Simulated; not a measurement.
Cf2+, configuration [Rn] 5f8 7s1 7p1 (not the ground configuration). Calculated with a radial shooting solver on a logarithmic mesh with Libxc functionals: scalar-relativistic Kohn-Sham, LDA (Slater exchange, Perdew-Wang correlation), spin-polarised, spherical densities, finite nucleus; open shells are filled with parallel spins first (spin-orbit coupling, left out, can overturn this in heavy ions); Fermi nuclear charge, rms radius 5.84 fm (estimated from 0.836 A^(1/3) + 0.57 fm).

Normalised radial functions P(r) = r R(r), r in bohr:

| r | 7p down |
|---|---|
| 0.001342 | 0.0018 |
| 0.001575 | 0.0023 |
| 0.001848 | 0.0029 |
| 0.002168 | 0.0038 |
| 0.002545 | 0.0048 |
| 0.002986 | 0.0062 |
| 0.003504 | 0.0079 |
| 0.004112 | 0.0100 |
| 0.004826 | 0.0126 |
| 0.005663 | 0.0159 |
| 0.006646 | 0.0198 |
| 0.007799 | 0.0246 |
| 0.009152 | 0.0302 |
| 0.01074 | 0.0365 |
| 0.0126 | 0.0436 |
| 0.01479 | 0.0511 |
| 0.01736 | 0.0583 |
| 0.02037 | 0.0646 |
| 0.0239 | 0.0687 |
| 0.02805 | 0.0691 |
| 0.03292 | 0.0642 |
| 0.03863 | 0.0523 |
| 0.04533 | 0.0325 |
| 0.0532 | 0.0051 |
| 0.06243 | -0.0275 |
| 0.07326 | -0.0604 |
| 0.08666 | -0.0867 |
| 0.1017 | -0.0947 |
| 0.1193 | -0.0787 |
| 0.14 | -0.0366 |
| 0.1643 | 0.0244 |
| 0.1929 | 0.0869 |
| 0.2263 | 0.1271 |
| 0.2656 | 0.1235 |
| 0.3117 | 0.0679 |
| 0.3658 | -0.0262 |
| 0.4292 | -0.1250 |
| 0.5037 | -0.1852 |
| 0.5911 | -0.1733 |
| 0.6937 | -0.0833 |
| 0.814 | 0.0579 |
| 0.9553 | 0.2010 |
| 1.121 | 0.2941 |
| 1.315 | 0.3010 |
| 1.544 | 0.2114 |
| 1.812 | 0.0417 |
| 2.126 | -0.1699 |
| 2.495 | -0.3743 |
| 2.928 | -0.5260 |
| 3.436 | -0.5947 |
| 4.032 | -0.5727 |
| 4.731 | -0.4763 |
| 5.552 | -0.3409 |
| 6.516 | -0.2071 |
| 7.646 | -0.1048 |
| 8.973 | -0.0431 |
| 10.53 | -0.0140 |
| 12.36 | -0.0035 |

7p down (empty): eigenvalue -12.258 eV, 5 radial nodes at r = 0.0546, 0.155, 0.351, 0.765, 1.87 bohr, <r> = 3.94 bohr, 90 % of the charge inside 5.61 bohr.

Timing: the run behind this needed 0.37 s (wall time) on one thread (processor not recorded).
